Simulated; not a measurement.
A made-up structure of C2H3FSi, singlet:

```csv
atom,x (Å),y (Å),z (Å)
C1,-1.7771,0.2577,-0.9017
Si2,-0.8723,-0.2213,0.3743
C3,1.0380,-0.1081,0.4268
F4,1.5390,-0.5772,1.6201
H5,-2.7039,0.4159,-1.4286
H6,1.4464,-0.7042,-0.3926
H7,-1.9022,0.3188,0.1491
```

It is relaxed with PBE-D4/def2-SVP and then PBE0-D4/def2-TZVP. Atoms count as bonded within 1.22 times the sum of their covalent radii (H–H: 0.88 Å). The end point is not checked to be a true minimum.

Does its bonding change? (A judgement: the text doesn't fix the answer.)

By the calculation: Yes. Formed: none; broken: Si2–H7.

Where it ends: The first stage lowers the energy by 5.39 eV in 15 steps. It ends as C₂H₃FSi (C=[Si]=CF):
C1  (-1.984, 0.320, -0.564)
Si2  (-0.608, -0.601, -0.180)
C3  (1.012, -0.380, 0.476)
F4  (1.423, -0.936, 1.617)
H5  (-2.805, -0.110, -1.121)
H6  (1.849, -0.233, -0.210)
H7  (-2.119, 1.321, -0.171)
(Å)

For scale, one of the runs: PBE0-D4/def2-TZVP relaxation, 148 basis functions, launched by `dft run in.yaml --threads 2 --pin off --events-out ev --progress --plain --max-ram 4352MiB`. The run took about 45 s on 2 CPU threads of an Arm Neoverse V1 (shared host).
